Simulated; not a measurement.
The numbers below are computed, except where a source is named.
Species: Ra II. Configuration: [Xe] 4f14 5d10 6s1 6p6 7s1 6d1 (not the ground configuration). Code: a radial shooting solver on a logarithmic mesh with Libxc functionals. Model: Dirac Kohn-Sham, PBEsol, spin-unpolarised, spherical densities, point nucleus; open shells fill j = l - 1/2 first.

Unscreened Slater integrals over Kohn-Sham orbitals (eV). Large and small components are both included. Empty in this configuration: 6d5/2.

| integral | value |
|---|---|
| F0(6d3/2,6d3/2) | 7.6856 |
| F2(6d3/2,6d3/2) | 4.0511 |
| F0(6d3/2,7s1/2) | 6.6015 |
| G2(6d3/2,7s1/2) | 2.5420 |
| F0(6d3/2,6p3/2) | 9.0023 |
| F2(6d3/2,6p3/2) | 4.2426 |
| G1(6d3/2,6p3/2) | 4.6685 |
| G3(6d3/2,6p3/2) | 2.9120 |
| F0(6d3/2,6p1/2) | 9.2418 |
| G1(6d3/2,6p1/2) | 3.7191 |
| F0(6d3/2,6d5/2) | 7.5341 |
| F2(6d3/2,6d5/2) | 3.9661 |
| G2(6d3/2,6d5/2) | 3.9597 |
| G4(6d3/2,6d5/2) | 2.6245 |
| F0(7s1/2,7s1/2) | 6.0048 |
| F0(7s1/2,6p3/2) | 7.2518 |
| G1(7s1/2,6p3/2) | 0.89198 |
| F0(7s1/2,6p1/2) | 7.3684 |
| G1(7s1/2,6p1/2) | 0.57579 |
| F0(7s1/2,6d5/2) | 6.5185 |
| G2(7s1/2,6d5/2) | 2.6682 |
| F0(6p3/2,6p3/2) | 11.653 |
| F2(6p3/2,6p3/2) | 6.3681 |
| F0(6p3/2,6p1/2) | 12.295 |
| G2(6p3/2,6p1/2) | 6.4227 |
| F0(6p3/2,6d5/2) | 8.7414 |
| F2(6p3/2,6d5/2) | 4.0066 |
| G1(6p3/2,6d5/2) | 4.2290 |
| G3(6p3/2,6d5/2) | 2.6460 |
| F0(6p1/2,6p1/2) | 13.105 |
| F0(6p1/2,6d5/2) | 8.9549 |
| G3(6p1/2,6d5/2) | 2.0871 |
| F0(6d5/2,6d5/2) | 7.3929 |
| F2(6d5/2,6d5/2) | 3.8965 |
| F4(6d5/2,6d5/2) | 2.5817 |

Cost: the run behind this took 0.24 s on one thread (processor not recorded).
